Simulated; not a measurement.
Removal energies from the berkelium ion Bk5+, [Rn] 5f(5/2: 6, 7/2: 0), by Delta-SCF beside the eigenvalue of the level emptied. Method: Dirac Kohn-Sham, relativistic LDA (MacDonald-Vosko exchange, VWN5 correlation), spin-unpolarised, spherical densities, finite nucleus; Fermi nuclear charge, rms radius of each element as measured or else 0.836 A^(1/3) + 0.57 fm; computed with a radial shooting solver on a logarithmic mesh with Libxc functionals. Sub-shells are occupied by j as written (lower j first in brackets).

removed from,final configuration,Delta-SCF (eV),-eigenvalue (eV)
5f5/2,"[Rn] 5f(5/2: 5, 7/2: 0)",74.338,65.303
6p3/2,"[Hg] 5f(5/2: 6, 7/2: 0) 6p(1/2: 2, 3/2: 3)",82.199,75.374
6p1/2,"[Hg] 5f(5/2: 6, 7/2: 0) 6p(1/2: 1, 3/2: 4)",97.724,90.187
6s1/2,"[Xe] 4f14 5d10 5f(5/2: 6, 7/2: 0) 6s1 6p6",120.56,112.56

Time and hardware: 5 timed runs behind this took 0.21 to 0.22 s of wall time each (median 0.21 s), on one thread (processor not recorded).
